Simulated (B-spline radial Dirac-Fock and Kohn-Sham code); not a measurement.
X-ray lines that fill the 3d5/2 vacancy in Cm

System: the free curium atom in the configuration [Rn] 5f9 6d1 (an excited configuration).

Input file task.json (cfg lists n, l and occupation; rrms is the nuclear radius in fm):

```json
{"items": [{
  "Z": 96,
  "q": 0,
  "cfg": [[1, 0, 2], [2, 0, 2], [2, 1, 6], [3, 0, 2], [3, 1, 6], [3, 2, 10], [4, 0, 2], [4, 1, 6], [4, 2, 10], [4, 3, 14], [5, 0, 2], [5, 1, 6], [5, 2, 10], [5, 3, 9], [6, 0, 2], [6, 1, 6], [6, 2, 1]],
  "A": 247,
  "rrms": 5.8153,
  "do": ["binding", "quiet", "decay"],
  "holes": ["K", "L1", "L2", "L3", "M1", "M2", "M3", "M4", "M5", "N1", "N2", "N3", "N4", "N5", "N6", "N7"]
}]}
```

Run with: `python xray_run.py task.json out`

These are calculated numbers from an atomic code on a B-spline grid; the model is a relativistic independent-particle model: LDA orbitals of the hole state, radiative multipoles to third order, Auger rates from the Coulomb interaction with a continuum orbital, Dirac-Fock energies.

```tsv
line	multipole	energy (eV)	rate (s⁻¹)	share (%)
Mζ1 (M5-N3)	E1	2798.6	8.78e+12	2.59
Mα2 (M5-N6)	E1	3523.7	1.50e+13	4.44
Mα1 (M5-N7)	E1	3537.6	2.95e+14	87.0
M5-O3	E1	3769.4	2.10e+12	0.621
M5-P3	E1	3987.3	2.93e+11	0.0866
M5-O6	E1	4007.1	8.79e+11	0.260
M5-O7	E1	4008.5	1.68e+13	4.95
```

The listed lines hold 100.0 % of the radiative rate. The radiative width is 0.223 eV in the length form and 0.224 eV in the velocity form; the two differ because the transition energies are not eigenvalue differences of the potential that gave the orbitals.
